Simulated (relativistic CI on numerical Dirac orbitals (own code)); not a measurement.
## Radial parameters of Db46+

Computed by Dirac-Coulomb-Breit CI, KLI orbitals optimised for each configuration, model QED (radiative potential, 1s self-energy scaled to tabulated hydrogen-like ionisation energies), unscaled Slater integrals (own radial code, finite nucleus).

Slater integrals F^k, G^k are unscaled and averaged over j, outside the closed core [Ar] 3d10; ζ comes from projecting the Hamiltonian with its Breit term on Σ l·s of the shell.

- 4s2 4p6 4d10 4f13: ζ(4f) = 60029 cm⁻¹; <r>(4f) = 0.2657, <r^2>(4f) = 0.08068 (bohr units).
- 4s2 4p6 4d9 4f14: ζ(4d) = 295140 cm⁻¹; <r>(4d) = 0.2825, <r^2>(4d) = 0.09153 (bohr units).
- 4s2 4p6 4d10 4f12 5s: F^2(4f,4f) = 398930, F^4(4f,4f) = 260660, F^6(4f,4f) = 190830, ζ(4f) = 60841, G^3(4f,5s) = 57262 cm⁻¹; <r>(4f) = 0.2644, <r^2>(4f) = 0.07984, <r>(5s) = 0.4647, <r^2>(5s) = 0.2413 (bohr units).

Averages of the first 10 configurations, taken without configuration mixing, which lowers the lowest level and can move excited configurations by several eV; other configurations of the list can lie among them:

```tsv
Configuration	Parity	States	Average energy above the lowest level (eV)
4s2 4p6 4d10 4f13	odd	14	11.3
4s2 4p6 4d9 4f14	even	10	502.6
4s2 4p6 4d10 4f12 5s	even	182	370.9
4s2 4p6 4d10 4f11 5s2	odd	364	746.4
4s2 4p6 4d10 4f12 5p	odd	546	594.7
4s2 4p5 4d10 4f14	odd	6	1069.0
4s2 4p6 4d10 4f11 5s 5p	even	4368	966.1
4s2 4p6 4d10 4f12 5d	even	910	826.9
4s2 4p6 4d9 4f13 5s	odd	280	858.5
4s2 4p6 4d10 4f11 5p2	odd	5460	1194.8
```

Time and hardware: the run behind this took 3 s of wall time on one thread (processor not recorded).
